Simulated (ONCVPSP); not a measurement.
**dysprosium: ONCV pseudisation with PBE, scalar-relativistic reference atom.**

```
Element                 : Dy
Generator               : ONCVPSP 4.0.1
Type                    : optimised norm-conserving Vanderbilt (ONCV)
Functional              : PBE
Relativity              : scalar-relativistic
Frozen core             : [Kr] 4d10
Valence charge          : 20
Reference configuration : 4f10 5s2 5p6 6s1 6p1
Partial waves           : 5s+6s: rc 2.10 bohr, ncon 4, nbas 8, qcut 6.6 1/bohr, 2 projectors; 5p+6p: rc 2.80 bohr, ncon 5, nbas 10, qcut 6.2 1/bohr, 2 projectors; d scattering state at 0.07 Ha: rc 2.90 bohr, ncon 3, nbas 7, qcut 3.9 1/bohr, 2 projectors, debl 3.5 Ha; 4f: rc 1.10 bohr, ncon 3, nbas 8, qcut 16.9 1/bohr, 2 projectors, debl 1 Ha
Local potential         : polynomial inside 1.05 bohr (lpopt 5, dvloc0 6 Ha)
Core correction         : Teter function, fcfact 2.5, rcfact 1.6
```

(1) Is a potential produced?

Results:

(1) No. ONCVPSP 4.0.1 stopped with "sratom123: lschfb convergence ERROR n,l,iter= 4 3 4": the all-electron bound-state solver failed for one shell.

Run time: the ONCVPSP run behind this lasted 0.05 s of wall time on one thread (processor not recorded).
